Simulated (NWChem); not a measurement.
```json
[
 {"": "A", "SMILES": "O[SiH](F)F", "formula": "SiH2OF2", "geometry optimised at": "PBE0/def2-SVP"},
 {"": "B", "SMILES": "[CH3][BeH]", "formula": "CH4Be", "geometry optimised at": "PBE-D3(BJ)/def2-SVP"},
 {"": "C", "SMILES": "C(=C\\C#N)/C", "formula": "C4H5N", "geometry optimised at": "PBE0/def2-SVP"},
 {"": "D", "SMILES": "O=C[SiH](F)F", "formula": "CH2F2OSi", "geometry optimised at": "PBE-D3(BJ)/def2-SVP"}
]
```

Task: Rank by static isotropic polarisability, lowest first, as NWChem gives it at CAM-B3LYP/6-31+G*. Flexible species stand in one conformer each, which need not be the lowest.

Result: A (25.3 bohr³), B (27.7 bohr³), D (36.2 bohr³), C (52.7 bohr³)
